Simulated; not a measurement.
Geometry optimisation, UKS B3LYP/STO-3G.

input.yaml

```yaml
crystal:
  periodic: [false, false, false]
  atoms:
    - { symbol: Si, position_ang: [-0.967878, -0.301614, 0.423105] }
    - { symbol: Cl, position_ang: [0.887851, -2.64363, 2.126406] }
    - { symbol: H, position_ang: [-0.998993, -1.580606, -0.242848] }
    - { symbol: H, position_ang: [-1.288729, -0.331135, 1.829512] }
    - { symbol: "N", position_ang: [-2.16967, 0.707709, -0.353149] }
    - { symbol: H, position_ang: [1.436878, -1.542572, 1.589557] }
    - { symbol: "N", position_ang: [0.748422, 0.257286, 0.345097] }
    - { symbol: C, position_ang: [1.327938, 0.424538, -1.031152] }
    - { symbol: H, position_ang: [-2.074531, 0.804029, -1.387534] }
    - { symbol: H, position_ang: [-2.265314, 1.673571, 0.031048] }
    - { symbol: H, position_ang: [0.88721, 1.167796, 0.852974] }
    - { symbol: H, position_ang: [0.825525, 1.202745, -1.644941] }
    - { symbol: H, position_ang: [1.25315, -0.533516, -1.575183] }
    - { symbol: H, position_ang: [2.39794, 0.695399, -0.962893] }
magnetization:
  spin_polarized: true
basis:
  gaussian: { orbitals: STO-3G }
hamiltonian:
  xc: b3lyp
relax:
  f_tol: 0.03
  max_steps: 50
```

Command:

```bash
$ dft run input.yaml --threads 1 --pin off --max-ram 2048MiB --backend cpu --events-out ev --progress --plain --runs-dir out
```

Where does it end, and by what steps?

The forces met the threshold. The force dipped under the threshold on the way, but the program's further checks kept it going. Limits of this set-up: minimal basis. After 17 steps the energy has fallen by 1.160 eV; Cl2 moved furthest, 1.22 Å.

```tsv
step	energy less start (eV)	largest force component (eV/Å)	accepted
0	0.0000	0.905	yes
1	-0.2406	0.535	yes
2	-0.5475	0.909	yes
3	-0.8551	1.130	yes
4	-1.0421	0.603	yes
5	-1.1011	0.318	yes
6	-1.1265	0.663	yes
7	-1.1463	0.265	yes
8	-1.1543	0.080	yes
9	-1.1562	0.055	yes
10	-1.1570	0.043	yes
11	-1.1581	0.115	yes
12	-1.1586	0.137	yes
13	-1.1592	0.086	yes
14	-1.1597	0.085	yes
15	-1.1600	0.029	yes
16	-1.1599	0.143	no
17	-1.1602	0.013	yes
```

```xyz
14
Properties=species:S:1:pos:R:3
Si -1.170 -0.325 0.370
Cl 1.941 -2.082 1.882
H -1.263 -1.544 -0.396
H -1.574 -0.417 1.753
N -2.031 0.923 -0.409
H 1.251 -0.984 1.129
N 0.631 0.002 0.464
C 1.336 0.177 -0.869
H -2.146 0.984 -1.431
H -2.358 1.774 0.071
H 0.829 0.870 1.029
H 0.938 1.040 -1.436
H 1.199 -0.743 -1.463
H 2.416 0.324 -0.693
```

Whether the end is a true minimum wasn't checked by a vibrational analysis.

Run time: 2.8 min on 1 thread of AMD EPYC 7R43 64-Core Processor (Zen 3), with other jobs on the host, peak memory 0.2 GiB.
